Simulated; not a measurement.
Results of a calculation; reference values are marked as such.
All-electron atom: Pa87+ in [He] 2s2. Level of theory: Dirac Kohn-Sham, PW91, spin-unpolarised, spherical densities, finite nucleus; Fermi nuclear charge, rms radius 5.6995 fm (a radial shooting solver on a logarithmic mesh with Libxc functionals).

Normalised radial functions P(r) = r R(r) (large component), r in bohr:

r	1s1/2
0.0007966	2.3755
0.0009653	2.7035
0.00116	3.0504
0.001395	3.4290
0.001676	3.8376
0.002031	4.2918
0.002442	4.7468
0.002935	5.2105
0.003528	5.6679
0.004274	6.1166
0.005138	6.4924
0.006176	6.7833
0.007423	6.9543
0.008995	6.9658
0.01081	6.7837
0.013	6.3912
0.01562	5.7867
0.01893	4.9570
0.02275	4.0291
0.02735	3.0551
0.03287	2.1310
0.03951	1.3446
0.04788	0.7310
0.05755	0.3513
0.06917	0.1416
0.08315	0.0462
0.1007	0.0110
0.1211	0.0020
0.1456	0.0003
0.175	0.0000

1s1/2: eigenvalue -124922 eV, 0 radial nodes, <r> = 0.0138 bohr, 90 % of the charge inside 0.0256 bohr.

Run time: the calculation behind this took 0.04 s of wall time on one thread (processor not recorded).
